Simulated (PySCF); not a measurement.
B(H)3(NH3) (BH₆N), SMILES B.N (of its parts, which are bonded in the computed structure), neutral, multiplicity 1. Coordinates come from a r2SCAN-D4/def2-TZVP optimisation.

PySCF 2.14.0 with TDDFT-M06-2X/def2-TZVPD puts the lowest singlet excitations at 6.41, 6.41, 8.01, 8.01, 8.11, 8.21 eV.

Q: What are the lowest excitation roots from ADC(2)/aug-cc-pVDZ in PySCF? (The exact figures need the calculation; the answer reports its results.)

A: 6.96, 6.96, 8.23, 8.23, 8.27, 8.33 eV. S1 differs by 0.55 eV (second minus first; roots are paired by order, and the bases may differ).
